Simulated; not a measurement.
All-electron atom: Bh2+ in [Rn] 5f14 6d3.5 7s1 7d0.5 (fractional occupations, a model configuration). Method: scalar-relativistic Kohn-Sham, SCAN, spin-polarised, spherical densities, finite nucleus; open shells are filled with parallel spins first (spin-orbit coupling, left out, can overturn this in heavy ions); meta-GGA in the generalised Kohn-Sham scheme; Fermi nuclear charge, rms radius 5.97 fm (estimated from 0.836 A^(1/3) + 0.57 fm); computed with a radial shooting solver on a logarithmic mesh with Libxc functionals.

Unscreened Slater integrals over Kohn-Sham orbitals (cm^-1). They are taken over the spin-up orbitals.

| integral | value |
|---|---|
| F0(7d,7d) | 37012 |
| F2(7d,7d) | 20281 |
| F4(7d,7d) | 13856 |
| F0(7d,6d) | 46821 |
| F2(7d,6d) | 11154 |
| F4(7d,6d) | 5015.9 |
| G0(7d,6d) | 2461.8 |
| G2(7d,6d) | 3297.7 |
| G4(7d,6d) | 2746.0 |
| F0(7d,7s) | 45323 |
| G2(7d,7s) | 3737.7 |
| F0(7d,5f) | 49626 |
| F2(7d,5f) | 5156.5 |
| F4(7d,5f) | 2161.6 |
| G1(7d,5f) | 1499.6 |
| G3(7d,5f) | 1391.3 |
| G5(7d,5f) | 1135.0 |
| F0(6d,6d) | 103040 |
| F2(6d,6d) | 55317 |
| F4(6d,6d) | 37041 |
| F0(6d,7s) | 87194 |
| G2(6d,7s) | 32101 |
| F0(6d,5f) | 128380 |
| F2(6d,5f) | 38133 |
| F4(6d,5f) | 19059 |
| G1(6d,5f) | 14990 |
| G3(6d,5f) | 12692 |
| G5(6d,5f) | 10007 |
| F0(7s,7s) | 78805 |
| F0(7s,5f) | 99638 |
| G3(7s,5f) | 5029.7 |
| F0(5f,5f) | 239220 |
| F2(5f,5f) | 120700 |
| F4(5f,5f) | 79855 |
| F6(5f,5f) | 59081 |

Derived for the open shells (J is the average intra-shell exchange parameter used in DFT+U). 6d: Racah B = F2/49 - 5 F4/441 = 709.0 cm^-1, C = 35 F4/441 = 2940 cm^-1, C/B = 4.15, F4/F2 = 0.670, J = (F2 + F4)/14 = 6597 cm^-1. 7d: Racah B = F2/49 - 5 F4/441 = 256.8 cm^-1, C = 35 F4/441 = 1100 cm^-1, C/B = 4.28, F4/F2 = 0.683, J = (F2 + F4)/14 = 2438 cm^-1.

Timing: the calculation behind this needed 0.56 s (wall time) on one thread (processor not recorded).
